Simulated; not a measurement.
Values are calculated unless marked as measured or tabulated.
Dispersion coefficients C6 (hartree bohr^6) between ground-configuration atoms and ions, from the Casimir-Polder integral (3/pi) of alpha_A(iw) alpha_B(iw). Code: a radial shooting solver on a logarithmic mesh with Libxc functionals. Model: scalar-relativistic Kohn-Sham, LDA (Slater exchange, VWN5 correlation), spin-polarised, spherical densities, finite nucleus; open shells are filled with parallel spins first (spin-orbit coupling, left out, can overturn this in heavy ions); Fermi nuclear charge, rms radius of each element as measured or else 0.836 A^(1/3) + 0.57 fm. Response by self-consistent Sternheimer equations with the Hartree and adiabatic LDA kernel, the relativistic mass of each level held fixed and spin-orbit coupling left out. For heavy and open-shell atoms this level of theory can miss by tens of per cent.

| C6 | P3+ | Sr | Pb2+ | Sr+ | Md | Dy3+ | As+ |
|---|---|---|---|---|---|---|---|
| P3+ | 15.84 |  |  |  |  |  |  |
| Sr | 168.8 | 2755 |  |  |  |  |  |
| Pb2+ | 36.76 | 361.2 | 89.94 |  |  |  |  |
| Sr+ | 89.03 | 1347 | 194.9 | 666.7 |  |  |  |
| Md | 135.7 | 1935 | 299.8 | 967.0 | 1417 |  |  |
| Dy3+ | 19.21 | 168.1 | 49.70 | 93.79 | 146.2 | 28.98 |  |
| As+ | 39.65 | 426.7 | 92.13 | 224.7 | 342.0 | 48.18 | 99.30 |

Static polarisabilities (bohr^3): P3+ ([Ne] 3s2) 6.412, Sr ([Kr] 5s2) 178.3, Pb2+ ([Hg]) 12.95, Sr+ ([Kr] 5s1) 80.97, Md ([Rn] 5f13 7s2) 105.2, Dy3+ ([Xe] 4f9) 5.409, As+ ([Ar] 3d10 4s2 4p2) 16.42. The combination rule 2 Ca Cb / ((alpha_b/alpha_a) Ca + (alpha_a/alpha_b) Cb) gives 39.64 for As+-P3+, against 39.65 from the integral.

Time and hardware: 7 timed runs behind this took 0.39 to 2.7 s of wall time each (median 1.1 s), on one thread (processor not recorded).
